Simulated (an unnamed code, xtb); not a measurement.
Species: GeF3, net charge 0, doublet state. It need not be the lowest isomer of its formula. SMILES: [Ge]([F])([F])[F]

Atoms: Ge1, F2, F3, F4. Bonds: Ge1-F2, Ge1-F3, Ge1-F4.

Optimised bond lengths (Å) and angles (degrees) at several levels: GFN1-xTB with xtb; GFN2-xTB with xtb; B3LYP-D3(BJ)/def2-TZVP with the unnamed code.

| coordinate | GFN1-xTB | GFN2-xTB | B3LYP-D3(BJ)/def2-TZVP |
|---|---|---|---|
| Ge1-F2 | 1.738 | 1.824 | ? |
| F2-Ge1-F3 | 100.4 | 100.8 | ? |

Problem. Some entries are withheld; supply them.

Solution. 
- Ge1-F2, B3LYP-D3(BJ)/def2-TZVP: 1.735
- F2-Ge1-F3, B3LYP-D3(BJ)/def2-TZVP: 106.5
